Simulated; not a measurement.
Species: sum formula H₂OF, charge -1, multiplicity 1. It need not be the lowest isomer of its formula. 
Coordinates optimised at B3LYP-D3(BJ)/def2-TZVP:
```xyz
4

F     -0.2200    -1.0766     0.5531
O      0.1249     1.0498    -0.5670
H      1.0538     1.1886    -0.3606
H     -0.0725     0.1024    -0.0814
```
Charge -1, spin multiplicity 1.

Basis-set convergence of Hartree-Fock and MP2 correlation energies (hartree) with the program. Correlated levels leave the core frozen unless marked. No spin-orbit coupling. No relativistic terms.

| basis | functions | E(HF) | E(corr, MP2) |
|---|---|---|---|
| def2-SVPD | 62 | -175.35013 | -0.44994 |
| def2-TZVPPD | 114 | -175.55508 | -0.55834 |
| def2-QZVPPD | 198 | -175.56156 | -0.60280 |

Extrapolating the two largest sets (X = 3 and 4) as X^-3: E(corr) = (64·(-0.60280) - 27·(-0.55834))/37 = -0.6352 Eh, an estimate of the basis-set limit. The largest set recovers 94.9 % of it, the smallest 70.8 %.
